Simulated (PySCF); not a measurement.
## Magnetic susceptibility: `C1=C[C@@](C)(Br)[C@@H]1C`, C6H9Br

Geometry:
```json
{"atom": "C1", "x (Å)": "-1.393", "y (Å)": "-1.108", "z (Å)": "-0.215"}
{"atom": "C2", "x (Å)": "-0.887", "y (Å)": "0.225", "z (Å)": "0.307"}
{"atom": "C3", "x (Å)": "-0.774", "y (Å)": "1.360", "z (Å)": "-0.682"}
{"atom": "C4", "x (Å)": "0.529", "y (Å)": "1.546", "z (Å)": "-0.491"}
{"atom": "C5", "x (Å)": "0.654", "y (Å)": "0.417", "z (Å)": "0.487"}
{"atom": "C6", "x (Å)": "1.583", "y (Å)": "-0.720", "z (Å)": "0.133"}
{"atom": "Br7", "x (Å)": "1.110", "y (Å)": "1.043", "z (Å)": "2.320"}
{"atom": "H8", "x (Å)": "-1.219", "y (Å)": "-1.894", "z (Å)": "0.515"}
{"atom": "H9", "x (Å)": "-0.905", "y (Å)": "-1.378", "z (Å)": "-1.148"}
{"atom": "H10", "x (Å)": "-2.464", "y (Å)": "-1.041", "z (Å)": "-0.397"}
{"atom": "H11", "x (Å)": "-1.443", "y (Å)": "0.499", "z (Å)": "1.207"}
{"atom": "H12", "x (Å)": "-1.513", "y (Å)": "1.825", "z (Å)": "-1.309"}
{"atom": "H13", "x (Å)": "1.264", "y (Å)": "2.235", "z (Å)": "-0.862"}
{"atom": "H14", "x (Å)": "1.437", "y (Å)": "-1.561", "z (Å)": "0.808"}
{"atom": "H15", "x (Å)": "2.618", "y (Å)": "-0.393", "z (Å)": "0.205"}
{"atom": "H16", "x (Å)": "1.395", "y (Å)": "-1.047", "z (Å)": "-0.888"}
```

Computed with GIAO HF/pcSseg-1 magnetisability, rotational g tensor and spin-rotation constants, non-relativistic, gas phase (PySCF). Geometry: GFN2-xTB.

The calculation is non-relativistic, which matters for the atoms heavier than Zn.

Task: What are the magnetisability and the molar susceptibility?

Result: Isotropic -1464 × 10⁻³⁰ J/T², or -88.2 × 10⁻⁶ cm³/mol; principal values -1594, -1431, -1366 × 10⁻³⁰ J/T², anisotropy 203 × 10⁻³⁰ J/T² (root of half the summed squared differences of the principal values). The susceptibility is in cgs units.

Task: Split it along the inertial axes a, b, c into diamagnetic and paramagnetic parts about the centre of mass, with the quadrupole moment.

Result: 
| axis | χ (10⁻⁶ cm³/mol) | diamagnetic (10⁻⁶ cm³/mol) | paramagnetic (10⁻⁶ cm³/mol) | summed x² of all electrons (Å²) | quadrupole Θ (D Å) |
| --- | --- | --- | --- | --- | --- |
| a | -93.2 | -534.7 | 441.5 | 201.1 | -1.18 |
| b | -85.5 | -1096.7 | 1011.2 | 68.6 | 0.00 |
| c | -85.8 | -1144.0 | 1058.1 | 57.4 | +1.19 |

Anisotropies 2χaa − χbb − χcc = -15.1 and 2χbb − χaa − χcc = +8.1 × 10⁻⁶ cm³/mol. Θ is traceless in Buckingham's convention.

Task: And the rotational g tensor?

Result: 
```
axis  rotational constant (GHz)        g  nuclear part  electronic part
   a                     3.0334  -0.0064        0.6228          -0.6291
   b                     1.1652  -0.0071        0.5465          -0.5536
   c                     1.1152  -0.0069        0.5474          -0.5544
```
Asymmetric top; isotopes 79Br, 12C, 1H; no vibrational averaging.

The PySCF run behind this (16 atoms in its input) took 20 s on one thread of Arm Neoverse V1, with a peak memory of 0.84 GiB. The host was shared with other jobs, which can slow a run.
